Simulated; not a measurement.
Gas-phase electronic energies from the program, PBE0-D4/def2-TZVP geometries. CCSD(T)/CBS adds triple-zeta CCSD(T) − MP2 to the extrapolated MP2 energy (def2 sets, frozen cores). This one scheme is used for every species. Functionals use def2-TZVPP. B3LYP here is the variant with VWN-RPA as its local correlation; programs differ in this.

`B[C]1([AlH2])CC1` + H–F → `[F][AlH2]` + `BC1CC1`  (ligand exchange at the Al–C bond)

```json
{"level": "PBE-D4", "ΔE (kcal/mol)": "-43.1", "difference from CCSD(T)/CBS": "1.3"}
{"level": "r2SCAN-D4", "ΔE (kcal/mol)": "-46.1", "difference from CCSD(T)/CBS": "-1.7"}
{"level": "PBE0-D4", "ΔE (kcal/mol)": "-43.3", "difference from CCSD(T)/CBS": "1.1"}
{"level": "ωB97X-V", "ΔE (kcal/mol)": "-46.1", "difference from CCSD(T)/CBS": "-1.7"}
{"level": "B2PLYP", "ΔE (kcal/mol)": "-47.7", "difference from CCSD(T)/CBS": "-3.3"}
{"level": "PBE", "ΔE (kcal/mol)": "-44.7", "difference from CCSD(T)/CBS": "-0.3"}
{"level": "r2SCAN", "ΔE (kcal/mol)": "-46.5", "difference from CCSD(T)/CBS": "-2.1"}
{"level": "PBE0", "ΔE (kcal/mol)": "-44.7", "difference from CCSD(T)/CBS": "-0.3"}
{"level": "B3LYP", "ΔE (kcal/mol)": "-49.1", "difference from CCSD(T)/CBS": "-4.7"}
{"level": "MP2/def2-TZVPP", "ΔE (kcal/mol)": "-44.1", "difference from CCSD(T)/CBS": "0.3"}
{"level": "CCSD/def2-TZVPP", "ΔE (kcal/mol)": "-45.7", "difference from CCSD(T)/CBS": "-1.3"}
{"level": "HF/def2-QZVPP", "ΔE (kcal/mol)": "-51.7", "difference from CCSD(T)/CBS": "-7.3"}
{"level": "MP2/def2-QZVPP", "ΔE (kcal/mol)": "-44.2", "difference from CCSD(T)/CBS": "0.2"}
{"level": "HF/CBS(def2)", "ΔE (kcal/mol)": "-51.8", "difference from CCSD(T)/CBS": "-7.4"}
{"level": "MP2/CBS(def2)", "ΔE (kcal/mol)": "-44.0", "difference from CCSD(T)/CBS": "0.4"}
{"level": "CCSD/CBS(def2)", "ΔE (kcal/mol)": "-45.6", "difference from CCSD(T)/CBS": "-1.2"}
{"level": "CCSD(T)/CBS", "ΔE (kcal/mol)": "-44.4", "difference from CCSD(T)/CBS": "0"}
```

Largest T1 diagnostic among the species: 0.012.

The D4 term adds +2.6 kcal/mol with B3LYP and +1.4 kcal/mol with PBE0; it sums over pairs of atoms, weighted by their polarisabilities, and B3LYP, whose exchange is more repulsive, gets the larger term. In def2-TZVPP, CCSD(T) changes the Hartree–Fock value by +6.7 kcal/mol (the triples alone add +1.2 kcal/mol) and MP2 changes it by +7.1 kcal/mol.

CCSD(T)/CBS has its own doubt, a few kJ/mol and more with outer-core shells, so smaller differences from it don't rank the levels.

Wall times of runs on species here (2 to 13 atoms): PBE-D4/def2-TZVPP single point (4 runs), 0.2 to 3.2 s each; CCSD(T)/def2-QZVPP single point (2 runs), 0.75 to 4.2 s each; PBE0-D4/def2-TZVP vibrational analysis (3 runs), 1.2 s to 2.6 min each; wB97X-V/def2-TZVPP single point (4 runs), 0.4 to 9.5 s each; PBE0-D4/def2-TZVP relaxation (4 runs), 0.76 to 59 s each; CCSD(T)/def2-TZVPP single point (4 runs), 0.25 s to 2.6 min each. They ran on 2 to 4 threads of Arm Neoverse V1 or Arm Neoverse V2 (where recorded). Some hosts were shared, so the times are rough. The program was a development build.
